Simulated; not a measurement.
Reactions of C3H7AlO, SMILES `C=[CH][Al]([CH3])[OH]`.

Program: an electronic-structure code. Geometries: PBE0-D4/def2-TZVP. ΔE: electronic, gas phase. CCSD(T)/CBS is the MP2 limit (def2-TZVPP, def2-QZVPP) plus CCSD(T) − MP2 in def2-TZVPP, frozen cores. This one scheme is used for every species, atoms too. For atomizations the MP2-based limit and the directly extrapolated one differ by several kJ/mol either way, and by 10 to 25 for some Ge, Se and Sn compounds, so smaller differences from it don't rank the levels. Functionals use def2-TZVPP. No spin–orbit coupling; open shells (•) take unrestricted orbitals. Spin–orbit coupling would lower the free atoms: a little for Al, C, O. Elements past krypton have def2 core potentials. For Ga, In, Se outer-core shells are correlated without core-valence functions, so the limit isn't a true one: a few kJ/mol of doubt a bond, and 10 to 20 or more in all where bonds break to atoms. Scalar relativity is left out up to krypton. Each species was taken in one conformer, which may not be the lowest. Close contacts that the SMILES don't draw, and that count in the energies: Ga···O 2.10 Å in `[CH3][Al]([OH])[Se][GaH2]`.

```json
{"reaction": "`C=[CH][Al]([CH3])[OH]` → Al• + 3 C• + 7 H• + O•", "r2SCAN-D4 (kJ/mol)": "4711", "PBE0-D4 (kJ/mol)": "4694"}
{"reaction": "`C=[CH][Al]([CH3])[OH]` + `[GaH2][SeH]` → `[CH3][Al]([OH])[Se][GaH2]` + `C=C`", "r2SCAN-D4 (kJ/mol)": "-154", "PBE0-D4 (kJ/mol)": "-154"}
{"reaction": "`C=[CH][Al]([CH3])[OH]` + H₂ → `C=[CH][AlH][OH]` + CH₄", "r2SCAN-D4 (kJ/mol)": "-19", "PBE0-D4 (kJ/mol)": "-23"}
{"reaction": "`C=[CH][Al]([CH3])[OH]` + `O[SiH3]` → `[CH3][Al]([OH])[O][SiH3]` + `C=C`", "r2SCAN-D4 (kJ/mol)": "-160", "PBE0-D4 (kJ/mol)": "-152"}
{"reaction": "`C=[CH][Al]([CH3])[OH]` + `C[SiH2]C(C)S` → `C[SiH2][Al]([CH3])[OH]` + `C=CC(C)S`", "r2SCAN-D4 (kJ/mol)": "23", "PBE0-D4 (kJ/mol)": "16"}
{"reaction": "`C=[CH][Al]([CH3])[OH]` → `C1C[O][AlH][CH2]1`", "r2SCAN-D4 (kJ/mol)": "42", "PBE0-D4 (kJ/mol)": "29"}
{"reaction": "`C=[CH][Al]([CH3])[OH]` + `OCF` → `C=[CH][AlH][OH]` + `CC(O)F`", "r2SCAN-D4 (kJ/mol)": "21", "PBE0-D4 (kJ/mol)": "21"}
{"reaction": "`C=[CH][Al]([CH3])[OH]` + CH₃OH → `C[O][Al]([CH3])[OH]` + `C=C`", "r2SCAN-D4 (kJ/mol)": "-131", "PBE0-D4 (kJ/mol)": "-123"}
{"reaction": "`C=[CH][Al]([CH3])[OH]` + `CCSC` → `C=CCSCC` + `[CH3][AlH][OH]`", "r2SCAN-D4 (kJ/mol)": "31", "PBE0-D4 (kJ/mol)": "28"}
{"reaction": "`C=[CH][Al]([CH3])[OH]` + `[NH2][InH2]` → `[CH3][Al]([NH2])[OH]` + `C=[CH][InH2]`", "r2SCAN-D4 (kJ/mol)": "-45", "PBE0-D4 (kJ/mol)": "-46"}
```

Problem. Give the CCSD(T)/CBS values in the same order. (An estimate is asked.)

Solution. The calculation gave: 4704, -155, -21, -160, 27, 50, 21, -129, 30, -46 kJ/mol.

Largest T1 diagnostic: 0.018, for Al•.

Wall-clock times of runs on species here (2 to 16 atoms): PBE0-D4/def2-TZVPP single point (23 runs), 0.05 to 12 s each on 2 to 4 threads, plus one NVIDIA H100 GPU for 3 of the runs; CCSD(T)/def2-QZVPP single point (4 runs), 0.15 to 87 s each on 2 threads, plus one NVIDIA H100 GPU for one of the runs; MP2/def2-QZVPP single point (19 runs), 4.3 to 55 s each on 2 to 4 threads, plus one NVIDIA H100 GPU for 3 of the runs; PBE0-D4/def2-TZVP vibrational analysis (20 runs), 0.15 s to 6.6 min each on 2 to 4 threads, plus one NVIDIA H100 GPU for 2 of the runs. They ran on various AMD EPYC, Arm Neoverse and Intel Xeon processors (where recorded). Some hosts and some GPUs were shared, so the times are rough. The program was a development build.
